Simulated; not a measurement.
Nudged elastic band run: Cl$_{2}$H$_{4}$Sn

The input (input.yaml):

```yaml
crystal:
  periodic: [false, false, false]
  atoms:
    - { symbol: Sn, position_ang: [-0.103507, -0.470156, -0.117187] }
    - { symbol: H, position_ang: [-0.142951, -0.936659, 1.513583] }
    - { symbol: H, position_ang: [1.463313, -0.230968, -0.723173] }
    - { symbol: Cl, position_ang: [-1.179573, 1.653695, -0.224339] }
    - { symbol: H, position_ang: [-1.04317, -1.480996, -1.110118] }
    - { symbol: Cl, position_ang: [1.576464, 2.561012, 2.225891] }
    - { symbol: H, position_ang: [0.540726, 2.765071, 1.510141] }
basis:
  gaussian: { orbitals: def2-SVP }
hamiltonian:
  xc: hf
neb:
  order_check: false
  images: 7
  f_tol: 0.03
  max_iterations: 60
  final_atoms:
    - { symbol: Sn, position_ang: [0.25306576, 0.46722869, -0.9479711] }
    - { symbol: H, position_ang: [-0.09736839, 0.03802915, 4.1052601] }
    - { symbol: H, position_ang: [1.52593163, 0.00478057, -1.96125097] }
    - { symbol: Cl, position_ang: [-1.24251323, 1.75872, -2.20869569] }
    - { symbol: H, position_ang: [-0.63152048, -0.75277974, -0.18037052] }
    - { symbol: Cl, position_ang: [1.13334564, 1.87493652, 0.71127036] }
    - { symbol: H, position_ang: [0.17036107, 0.47008381, 3.55655582] }
  initial_path:
    images:
      - { positions_ang: [[-0.103507, -0.470156, -0.117187], [-0.142951, -0.936659, 1.513583], [1.463313, -0.230968, -0.723173], [-1.179573, 1.653695, -0.224339], [-1.04317, -1.480996, -1.110118], [1.576464, 2.561012, 2.225891], [0.540726, 2.765071, 1.510141]] }
      - { positions_ang: [[-0.08188742, -0.3393532, -0.10130414], [-0.10581239, -0.74453016, 1.64130794], [1.50173261, -0.15327404, -0.70520738], [-1.16381425, 1.76952617, -0.32552217], [-1.00094414, -1.43071354, -1.02481454], [1.4474951, 2.49326333, 1.92744077], [0.5145325, 2.26608044, 1.66289752]] }
      - { positions_ang: [[-0.06026785, -0.2085504, -0.08542128], [-0.06867379, -0.55240131, 1.76903288], [1.54015222, -0.07558009, -0.68724177], [-1.1480555, 1.88535734, -0.42670533], [-0.95871829, -1.38043107, -0.93951108], [1.31852621, 2.42551466, 1.62899054], [0.48833899, 1.76708987, 1.81565404]] }
      - { positions_ang: [[-0.03864827, -0.0777476, -0.06953842], [-0.03153518, -0.36027247, 1.89675782], [1.57857184, 0.00211387, -0.66927615], [-1.13229675, 2.00118851, -0.5278885], [-0.91649243, -1.33014861, -0.85420762], [1.18955731, 2.35776599, 1.33054031], [0.46214549, 1.26809931, 1.96841057]] }
      - { positions_ang: [[-0.0170287, 0.0530552, -0.05365556], [0.00560342, -0.16814363, 2.02448275], [1.61699145, 0.07980783, -0.65131053], [-1.116538, 2.11701968, -0.62907167], [-0.87426658, -1.27986615, -0.76890416], [1.06058842, 2.29001732, 1.03209008], [0.43595199, 0.76910875, 2.12116709]] }
      - { positions_ang: [[0.05049492, 0.15659857, -0.27723445], [-0.02013953, -0.11660043, 2.54467709], [1.59422649, 0.06105101, -0.97879564], [-1.14803181, 2.02744476, -1.02397767], [-0.81358005, -1.14809455, -0.62177075], [1.07877772, 2.18624712, 0.95188515], [0.36955426, 0.69435251, 2.48001427]] }
      - { positions_ang: [[0.11801853, 0.26014194, -0.50081333], [-0.04588248, -0.06505724, 3.06487143], [1.57146154, 0.0422942, -1.30628075], [-1.17952562, 1.93786984, -1.41888368], [-0.75289353, -1.01632295, -0.47463734], [1.09696703, 2.08247692, 0.87168022], [0.30315653, 0.61959628, 2.83886146]] }
      - { positions_ang: [[0.18554215, 0.36368532, -0.72439222], [-0.07162544, -0.01351404, 3.58506576], [1.54869658, 0.02353739, -1.63376586], [-1.21101942, 1.84829492, -1.81378968], [-0.692207, -0.88455135, -0.32750393], [1.11515633, 1.97870672, 0.79147529], [0.2367588, 0.54484004, 3.19770864]] }
      - { positions_ang: [[0.25306576, 0.46722869, -0.9479711], [-0.09736839, 0.03802915, 4.1052601], [1.52593163, 0.00478057, -1.96125097], [-1.24251323, 1.75872, -2.20869569], [-0.63152048, -0.75277974, -0.18037052], [1.13334564, 1.87493652, 0.71127036], [0.17036107, 0.47008381, 3.55655582]] }
```

Run as:

```bash
$ dft run input.yaml --threads 1 --pin off --max-ram 2048MiB --backend cpu --events-out ev --progress --plain --runs-dir out
```

Output, in part (warnings, iteration lines, the closing report on the highest movable image, with atoms numbered from 0):

```
NEB end point (image 0): max|allowed force component| = 1.223e-2 eV/Å (the criterion of neb.relax_end_points is 1.000e-2)
NEB end point (image 8): max|allowed force component| = 2.588e-2 eV/Å (the criterion of neb.relax_end_points is 1.000e-2)
NEB iter   1: max|band force component| = 2.093e1 eV/Å  barrier→ = 4.0482 eV  barrier← = 4.5155 eV  Δτ_max = 0.2000 Å  (262 SCF iters)
NEB iter   2: max|band force component| = 5.676e0 eV/Å  barrier→ = 2.9491 eV  barrier← = 3.4164 eV  Δτ_max = 0.2000 Å  (213 SCF iters)
NEB iter   3: max|band force component| = 2.994e0 eV/Å  barrier→ = 2.1946 eV  barrier← = 2.6619 eV  Δτ_max = 0.2000 Å  (186 SCF iters)
NEB iter   4: max|band force component| = 1.129e0 eV/Å  barrier→ = 2.0683 eV  barrier← = 2.5356 eV  Δτ_max = 0.1996 Å  (178 SCF iters)
NEB iter   5: max|band force component| = 7.140e-1 eV/Å  barrier→ = 1.8920 eV  barrier← = 2.3593 eV  Δτ_max = 0.1086 Å  (179 SCF iters)
NEB iter   6: max|band force component| = 9.610e-1 eV/Å  barrier→ = 1.8360 eV  barrier← = 2.3034 eV  CI = image 4  Δτ_max = 0.2000 Å  (176 SCF iters)
NEB iter   7: max|band force component| = 8.991e-1 eV/Å  barrier→ = 2.2655 eV  barrier← = 2.7328 eV  CI = image 4  Δτ_max = 0.0998 Å  (180 SCF iters)
NEB iter   8: max|band force component| = 1.047e0 eV/Å  barrier→ = 2.1842 eV  barrier← = 2.6515 eV  CI = image 4  Δτ_max = 0.0501 Å  (185 SCF iters)
NEB iter   9: max|band force component| = 3.443e-1 eV/Å  barrier→ = 2.1957 eV  barrier← = 2.6630 eV  CI = image 4  Δτ_max = 0.0448 Å  (170 SCF iters)
NEB iter  10: max|band force component| = 9.992e-2 eV/Å  barrier→ = 2.1880 eV  barrier← = 2.6554 eV  CI = image 4  Δτ_max = 0.0565 Å  (182 SCF iters)
NEB iter  11: max|band force component| = 3.082e-1 eV/Å  barrier→ = 2.1864 eV  barrier← = 2.6538 eV  CI = image 4  Δτ_max = 0.0286 Å  (169 SCF iters)
NEB iter  12: max|band force component| = 4.367e-2 eV/Å  barrier→ = 2.1861 eV  barrier← = 2.6534 eV  CI = image 4  Δτ_max = 0.0135 Å  (161 SCF iters)
NEB iter  13: max|band force component| = 2.151e-2 eV/Å  barrier→ = 2.1861 eV  barrier← = 2.6534 eV  CI = image 4  Δτ_max = 0.0000 Å  (335 SCF iters)
Total energy: -30866.68230462 eV, -1134.3296525061 hartree
Atom 0 at     0.066706     0.236788    -0.144139 Å, force     0.000280     0.003905     0.006893 eV/Å
Atom 1 at    -0.040996    -0.070370     1.786227 Å, force     0.001161    -0.009369    -0.003740 eV/Å
Atom 2 at     1.601065     0.116118    -0.822233 Å, force     0.006230    -0.000789     0.000979 eV/Å
Atom 3 at    -1.334681     1.911531    -0.955922 Å, force    -0.006197     0.006830    -0.001515 eV/Å
Atom 4 at    -0.889207    -1.167578    -0.303767 Å, force    -0.000729    -0.006766    -0.000341 eV/Å
Atom 5 at     1.270367     2.121251     1.591040 Å, force     0.006407    -0.000948    -0.004824 eV/Å
Atom 6 at     0.438049     0.713260     1.923592 Å, force    -0.007151     0.007136     0.002548 eV/Å
Dipole moment:    -0.066463    -0.921386    -0.251184 e Å
```

It converged. Neighbouring images differ by up to 1.7 eV, so the band resolves the path poorly. A vibrational analysis at the climbing image gives one clearly imaginary mode, 1397i cm⁻¹: a first-order saddle point. The orbitals stay closed-shell, which can raise the energy where a bond breaks towards radicals; this wasn't checked here.

Final band (atoms are numbered from 1 in the order of the input):

| image | path coordinate (Å) | energy (kcal/mol) | Sn1–H2 (Å) | Cl6–H7 (Å) | Sn1–Cl6 (Å) |
| --- | --- | --- | --- | --- | --- |
| 0 | 0.00 | 0.0 | 1.70 | 1.28 | 4.18 |
| 1 | 0.94 | 1.5 | 1.70 | 1.27 | 4.05 |
| 2 | 1.87 | 3.0 | 1.70 | 1.27 | 3.93 |
| 3 | 2.81 | 10.3 | 1.72 | 1.28 | 3.42 |
| 4 | 3.74 | 50.4 | 1.96 | 1.67 | 2.83 |
| 5 | 4.75 | 10.8 | 2.57 | 2.23 | 2.42 |
| 6 | 5.75 | -7.5 | 3.34 | 2.68 | 2.35 |
| 7 | 6.75 | -10.6 | 4.28 | 3.19 | 2.35 |
| 8 | 7.75 | -10.8 | 5.08 | 3.32 | 2.35 |

The run took 2.7 min on 1 thread of Intel(R) Xeon(R) Platinum 8375C CPU @ 2.90GHz (Ice Lake) (shared host), peak memory 0.2 GiB.
